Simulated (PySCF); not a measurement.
Al(H)(Me)2(PH3) (C2H10AlP), SMILES P.[AlH]([CH3])[CH3] (of its parts, which are bonded in the computed structure), neutral, multiplicity 1.

Coordinates come from a B3LYP-D3(BJ)/def2-SVP optimisation.

Vertical ionisation energy (IE) and electron affinity (EA) in eV. Rows of orbital energies are one-electron estimates. Where ΔSCF, EOM or ADC give a negative EA the extra electron is unbound and the value depends on the basis.

```json
[
 {"level": "−ε(HOMO), −ε(LUMO), CAM-B3LYP/def2-TZVP (PySCF)", "IE": "8.58", "EA": "-0.87"},
 {"level": "−ε(HOMO), −ε(LUMO), PBE/def2-TZVP (PySCF)", "IE": "___", "EA": "___"}
]
```

**Question.** Some entries are withheld; supply them. (The exact figures need the calculation; the answer reports its results.)

**Answer.** 
- −ε(HOMO), −ε(LUMO), PBE/def2-TZVP (PySCF), IE: 5.97
- −ε(HOMO), −ε(LUMO), PBE/def2-TZVP (PySCF), EA: 1.09
